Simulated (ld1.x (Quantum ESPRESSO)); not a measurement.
**Cutoff test, Cf (Z = 98), TM**

```
Element                 : californium (Cf)
Generator               : ld1.x (Quantum ESPRESSO) 7.5
Type                    : norm-conserving Troullier–Martins (Kleinman–Bylander form)
Functional              : PBE
Relativity              : scalar-relativistic
Frozen core             : [Xe] 4f14 5d10
Valence charge          : 20
Reference configuration : 5f10 6s2 6p6 6d0 7s2 7p0
Partial waves           : 6p (bound): rc 2.50 bohr; 6d (bound, empty): rc 3.75 bohr; 5f (bound): rc 1.25 bohr; 6s (bound): rc 1.75 bohr
Local potential         : the s channel
Core correction         : a·sin(br)/r model core, default radius (core density twice the valence density)
```

Occupied shells without a wave of their own: 7s. They enter only through the test configuration that unscreens the potential, and ld1.x also counts them in the model core charge.

The pseudo-atom Hamiltonian at the reference potential is diagonalised in spherical Bessel functions j_l(qr) that vanish at 20 bohr, with q² up to the cutoff. All-electron valence levels (Ry): 6p -1.7742, 7p -0.0640, 6d -0.0558, 5f -0.2987, 6s -4.1377, 7s -0.2919.

How do the lowest levels (Ry) of each channel move with the cutoff, and are there ghosts?

```csv
cutoff (Ry),p #1,p #2,p #3,d #1,f #1,s #1,s #2,Σ f·Δε (mRy)
8,-1.7338,-0.0617,0.0572,-0.0500,0.0980,-3.7736,-0.2904,4995.1
21,-1.7736,-0.0659,0.0554,-0.0558,0.0979,-4.1065,-0.3136,4043.5
45,-1.7743,-0.0660,0.0553,-0.0558,0.0979,-4.1313,-0.3180,3981.0
80,-1.7743,-0.0660,0.0553,-0.0558,0.0493,-4.1372,-0.3189,3481.8
140,-1.7743,-0.0660,0.0553,-0.0558,-0.2938,-4.1377,-0.3190,49.7
260,-1.7743,-0.0660,0.0553,-0.0558,-0.2987,-4.1377,-0.3190,0.3
400,-1.7743,-0.0660,0.0553,-0.0558,-0.2987,-4.1377,-0.3190,0.0
```

Result: no extra level below or beside the all-electron valence levels (p, d, f, s tested); 10 mRy is reached at 160 Ry and 1 mRy at 200 Ry.

The potential misses its own reference levels by up to 0.4 eV. ld1.x takes every shell without a wave as core, so the model core holds the 7s electrons as well and exchange and correlation see them twice. This cancels in the reference configuration, but the file is broken for other ones, and its errors say nothing about a proper core correction. Its largest configuration-test error is -2561 meV.

Time and hardware: the run behind this took 8.2 s on one thread (processor not recorded).
